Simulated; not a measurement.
PBE against PBE0 for HfI3, multiplicity 2. Each level is taken at its own relaxed geometries (where no basis is named, def2-TZVP with def2 ECPs; DFT functionals carry a dispersion term only where D3 is named).

The structure compared is the lowest at PBE0 among those that both levels reach and that pass the checks made (modes over 15 cm⁻¹, clear bonding, no singlet with degenerate open orbitals and, where defined, T1 under 0.022 for singlets or 0.03 for open shells and <S²> within 0.1 of the pure value). Its geometry at PBE0:

```xyz
4

Hf     0.0002     0.0000     0.0003
I     -2.1108    -1.6382    -0.2644
I     -0.0375     2.4309    -1.1396
I      2.1481    -0.7925     1.4038
```
Charge 0, spin multiplicity 2.

```
quantity                                 PBE   PBE0  PBE − PBE0
-------------------------------------  -----  -----  ----------
mean I–Hf bond (Å)                     2.695  2.685      +0.010
highest mode (cm⁻¹)                      211    218          -6
harmonic zero-point energy (kcal/mol)   0.98   1.01       -0.03
```

The ab initio and DFT runs are unrestricted. Only some starts were tried; other isomers or loose complexes may lie lower. Modes are matched by rank, not by symmetry. 

PBE0 is itself an approximate functional, so these are differences between two approximations. Differences are taken before rounding.
Like structures have the same bonds, angles within 12° and torsions within 30°; open shells and d-metal species must also agree within 0.045 Å and 12 % in the top mode, and such a diatomic may not be both longer by over 0.015 Å and stiffer by over 3 % at one level, to screen out the grossest mismatches of electronic state.
Spin–orbit coupling is left out, which matters for heavy atoms. The multiplicity was held at 2; other spin states were not compared, and one may lie lower.
Bonds are judged by distance (1.2 times the sum of covalent radii, 1.32 for bridging hydrogen, 1.5 where pieces are held stiffly; atoms across a flat four-ring of two O, N, S or halogen bridges, and doubly bridged s-block atoms, are not joined).
